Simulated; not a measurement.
Valence configurations of Md I (all share [Rn]). Method: Dirac Kohn-Sham, PBE, spin-unpolarised, spherical densities, point nucleus; open shells fill j = l - 1/2 first; computed with a radial shooting solver on a logarithmic mesh with Libxc functionals. Energies are relative to 5f13 7s2; eigenvalues in eV.

\begin{tabular}{lrrrrrr}
valence & E (eV) & e(5f5/2) & e(5f7/2) & e(6d3/2) & e(7p1/2) & e(7s1/2) \\ \hline
5f13 7s2 & 0.000 & -6.376 & -4.241 & - & - & -4.106 \\
5f12.5 7s2 7p0.5 & 2.172 & -9.802 & -7.610 & - & -1.853 & -5.057 \\
5f12 7s2 7p1 & 5.781 & -13.320 & -11.072 & - & -2.371 & -5.937 \\
5f12 6d1 7s2 & 5.342 & -11.019 & -8.777 & -1.741 & - & -4.861 \\
5f14 7p1 & 4.076 & -3.220 & -1.192 & - & -1.529 & - \\
5f13.5 7p1.5 & 4.442 & -5.950 & -3.866 & - & -1.987 & - \\
5f13 6d2 & 6.959 & -6.350 & -4.218 & -0.904 & - & - \\
5f13 6d0.5 7s1.5 & 1.740 & -6.323 & -4.189 & -0.673 & - & -4.153 \\
5f11 6d2 7p2 & 21.402 & -17.697 & -15.347 & -4.399 & -2.827 & - \\
\end{tabular}

NIST lists [Rn] 5f13 7s2 as the ground configuration; this level of theory agrees among the configurations tried. The energies are those of spherical spin-averaged densities, not of single terms. No valid solution was reached for [Rn] 5f14 7s1.

Run times: 10 timed runs behind this (1 unconverged or failed) lasted 0.31 to 3.1 s of wall time each (median 0.34 s), on one thread (processor not recorded).
